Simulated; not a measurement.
`[SiH3][N]([SiH3])[Zn][Cl]` + HCl → `[Cl][Zn][Cl]` + `[SiH3]N[SiH3]` at 500 K and 1 bar (ligand exchange at a Zn–N bond).

Isolated molecules relaxed with PBE0-D4/def2-TZVP; ΔE leaves out vibrations. CCSD(T)/CBS is the MP2 limit (def2-TZVPP, def2-QZVPP) plus CCSD(T) − MP2 in def2-TZVPP, frozen cores. This one scheme is used for every species. Scalar relativity is left out up to krypton. Each species was taken in one conformer, which may not be the lowest.

```
                    species  CCSD(T)/CBS energy (Eh)  H − E (kJ/mol)  S (J/(mol·K))
`[SiH3][N]([SiH3])[Zn][Cl]`              -2874.73810           208.6          490.4
                        HCl               -460.38127            32.5          201.9
             `[Cl][Zn][Cl]`              -2698.04832            32.3          307.1
            `[SiH3]N[SiH3]`               -637.10515           216.0          394.7
```

H − E and S are ideal-gas, rigid-rotor, harmonic terms from PBE0-D4/def2-TZVP, for one conformer and one mirror image of each species. 1 Eh = 2625.50 kJ/mol, R = 8.31446 J/(mol·K).

Q: By hand: ΔE, ΔH, ΔS and ΔG.

A: ΔE = (-2698.04832) + (-637.10515) − (-2874.73810) − (-460.38127) = -0.03410 Eh = -89.5 kJ/mol. Δ(H − E) = 32.3 + 216.0 − 208.6 − 32.5 = 7.2, so ΔH = -82.3 kJ/mol. ΔS = 307.1 + 394.7 − 490.4 − 201.9 = 9.5 J/(mol·K). ΔG = -82.3 − 500 × (9.5)/1000 = -87.0 kJ/mol.

Q: By hand: the equilibrium constant, and the temperature at which ΔG would vanish if ΔH and ΔS stayed fixed.

A: log₁₀ K = −ΔG/(RT ln 10) = 9.1. ΔH and −TΔS have one sign here, so there is no such temperature.

The number of gas molecules stays the same, so ΔS is small and ΔH decides. A doubt of 5 kJ/mol in ΔE shifts log₁₀ K by 0.5 here. Other conformers and mirror images would add mixing entropy, several J/(mol·K) or more a flexible species. Modes under 60 cm⁻¹, often nearly free rotors, make the harmonic entropy too high. These are equilibria of isolated gas molecules and say nothing of rates. Largest T1 diagnostic: 0.014 (customary marks: 0.02 for closed shells, 0.045 for open ones).

ΔS is within the doubt of such terms, so its sign, and with it that verdict, could turn.

Wall times of runs on species here (2 to 11 atoms): PBE0-D4/def2-TZVPP single point (4 runs), 0.2 to 6.5 s each on 2 to 4 threads; CCSD(T)/def2-TZVPP single point (2 runs), 0.25 to 13 s each on 2 threads, plus one NVIDIA H100 GPU for one of the runs; CCSD(T)/def2-QZVPP single point (2 runs), 0.95 to 17 s each on 2 threads, plus one NVIDIA H100 GPU for one of the runs; PBE0-D4/def2-TZVP relaxation (4 runs), 0.65 to 63 s each on 2 to 4 threads; PBE0-D4/def2-TZVP vibrational analysis (4 runs), 1.5 s to 3.1 min each on 2 to 4 threads. They ran on Arm Neoverse V2 or Intel Xeon Platinum 8375C (where recorded). Some hosts and some GPUs were shared, so the times are rough. The program was a development build.
